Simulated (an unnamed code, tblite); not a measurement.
Cost and result up the ladder for (H2Al-mu-OMe)3 (C₃H₁₅Al₃O₃) (24 atoms). The state is a singlet with charge 0. Geometry: PBE-D4/def2-SVP.

```xyz
24

Al   -0.0138    0.3554   -1.8540
H    -0.7485    1.3260   -2.8944
H     1.1419   -0.6748   -2.2563
O    -1.3270   -0.5610   -0.8805
C    -2.7023   -0.1135   -0.9283
Al   -0.8809   -1.9742    0.2907
H    -2.2019   -2.2863    1.1358
H    -0.0282   -3.1017   -0.4567
O     0.3594   -0.9518    1.2771
C     1.5305   -1.6014    1.8056
Al    0.1709    0.9142    1.3452
H    -1.3795    1.2270    1.5801
H     1.3482    1.4815    2.2754
O     0.6514    1.3728   -0.4121
C     1.7186    2.2894   -0.7031
H    -2.7957    0.6795   -1.6963
H    -3.3656   -0.9592   -1.1979
H    -3.0005    0.2935    0.0588
H     1.2519   -2.2680    2.6485
H     2.0227   -2.2023    1.0134
H     2.2380   -0.8351    2.1804
H     2.2076    2.6037    0.2408
H     1.3228    3.1864   -1.2236
H     2.4799    1.7998   -1.3487
```

The unnamed code on 4 threads of Arm Neoverse V2 on a shared host; xTB runs through tblite. Times are rough, summed over both states, and most runs start from the orbitals of an earlier one. PBE0-D4/def2-TZVP serves as the yardstick here, not as an exact answer. The other state is a triplet.

The xTB rows come from tblite.

xTB has no spin-polarisation term.

```json
{"level": "GFN2-xTB", "functions": "66", "wall time": "-", "vertical triplet (eV)": "6.07", "difference from PBE0-D4/def2-TZVP (eV)": "-0.30"}
{"level": "GFN1-xTB", "functions": "81", "wall time": "-", "vertical triplet (eV)": "6.58", "difference from PBE0-D4/def2-TZVP (eV)": "0.21"}
{"level": "PBE-D4/def2-TZVP", "functions": "387", "wall time": "43 s", "vertical triplet (eV)": "5.61", "difference from PBE0-D4/def2-TZVP (eV)": "-0.75"}
{"level": "r2SCAN-D4/def2-TZVP (with forces)", "functions": "387", "wall time": "55 s", "vertical triplet (eV)": "6.03", "difference from PBE0-D4/def2-TZVP (eV)": "-0.34"}
{"level": "PBE0-D4/def2-TZVP", "functions": "387", "wall time": "61 s", "vertical triplet (eV)": "6.37", "difference from PBE0-D4/def2-TZVP (eV)": "0.00"}
```
